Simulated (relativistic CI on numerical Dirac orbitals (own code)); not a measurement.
Line list: Electric-dipole lines, Bh CVI

Method of calculation: Dirac-Coulomb-Breit CI, orbitals from a KLI potential per configuration, a model potential for QED, unscaled Slater integrals (own radial code, finite nucleus).

Configuration list: 1s², 1s2s, 1s2p, 1s3s, 1s3p, 1s3d, 1s4s, 1s4p, 1s4d, 1s4f, 1s5s, 1s5p, 1s5d, 1s5f, 1s5g, 1s6s, 1s6p, 1s6d, 2s². Levels of other configurations are missing.

```tsv
λ vac (nm)	Lower	Upper	A (s⁻¹)	log gf	S velocity/length
0.03955	1s2p ³P°1 [3]	1s3d ³D2 [13]	8.62e+15	0.00	1.00
0.05509	1s2p ³P°2 [6]	1s3d ³D3 [16]	7.95e+15	0.40	1.00
0.05525	1s2p ¹P°1 [7]	1s3d ¹D2 [17]	7.13e+15	0.21	1.00
0.11180	1s3d ³D3 [16]	1s5f ³F°4 [45]	5.76e+14	-0.01	1.00
0.12953	1s2s ³S1 [2]	1s2p ³P°2 [6]	5.41e+14	-0.17	1.01
0.15221	1s3p ³P°2 [12]	1s4d ³D3 [27]	8.66e+14	0.32	1.00
0.15229	1s3d ³D2 [13]	1s4f ³F°3 [26]	1.75e+15	0.63	1.00
0.15250	1s3d ³D1 [14]	1s4f ³F°2 [28]	1.57e+15	0.44	1.00
0.15260	1s3p ¹P°1 [15]	1s4d ¹D2 [29]	7.81e+14	0.13	1.00
0.16242	1s3d ³D3 [16]	1s4f ³F°4 [30]	1.73e+15	0.79	1.00
0.16254	1s3d ¹D2 [17]	1s4f ¹F°3 [31]	1.64e+15	0.66	1.00
0.32717	1s4p ³P°2 [22]	1s5d ³D3 [41]	1.75e+14	0.29	1.00
0.32737	1s4d ³D2 [23]	1s5f ³F°3 [40]	3.10e+14	0.54	1.00
0.32775	1s4d ³D1 [24]	1s5f ³F°2 [42]	2.79e+14	0.35	1.00
0.32793	1s4p ¹P°1 [25]	1s5d ¹D2 [43]	1.58e+14	0.11	1.00
0.34615	1s4f ³F°3 [26]	1s5g ³G4 [44]	5.35e+14	0.94	1.00
0.34617	1s4d ³D3 [27]	1s5f ³F°4 [45]	3.26e+14	0.72	1.00
0.34630	1s4f ³F°2 [28]	1s5g ³G3 [46]	5.09e+14	0.81	1.00
0.34641	1s4d ¹D2 [29]	1s5f ¹F°3 [47]	3.10e+14	0.59	1.00
0.35485	1s4f ³F°4 [30]	1s5g ³G5 [48]	5.35e+14	1.05	1.00
0.35496	1s4f ¹F°3 [31]	1s5g ¹G4 [49]	5.20e+14	0.95	1.00
0.43590	1s3s ³S1 [8]	1s3p ³P°2 [12]	8.89e+13	0.10	1.01
0.43797	1s3p ³P°1 [9]	1s3d ³D2 [13]	6.18e+13	-0.05	1.00
0.60300	1s5p ³P°2 [36]	1s6d ³D3 [58]	5.08e+13	0.29	1.00
1.0550	1s4s ³S1 [18]	1s4p ³P°2 [22]	2.16e+13	0.26	1.01
1.0585	1s4p ³P°1 [19]	1s4d ³D2 [23]	1.87e+13	0.20	1.01
2.1010	1s5s ³S1 [32]	1s5p ³P°2 [36]	6.99e+12	0.36	1.01
2.1066	1s5p ³P°1 [33]	1s5d ³D2 [37]	6.53e+12	0.34	1.01
3.6878	1s6s ³S1 [50]	1s6p ³P°2 [54]	2.76e+12	0.45	1.01
3.6966	1s6p ³P°1 [51]	1s6d ³D2 [55]	2.66e+12	0.44	1.02
```

Terms are leading LS components. Brackets give the number of a level in order of energy, since labels repeat. The list gives strong lines, with weight on those to low levels, among the lowest 59 of 60 levels, so that lines to higher ones, which can be the strongest, are missing. Levels whose partners in the same complex of configurations lie outside the list can be far off, and so can their lines. Rates are taken at the computed energies, electric ones in the length gauge. A velocity-to-length ratio far from 1 marks an uncertain rate.

At this charge energies of transitions that change n are usually good to better than 1 %, and those within a shell (Δn = 0) to a few per cent.

LS names give the leading component of a level, which can be under half, so a name can repeat, a term be missing and a line seem to break the LS rules.

A run of the calculation behind this took 1.6 s of wall time on one thread (processor not recorded).
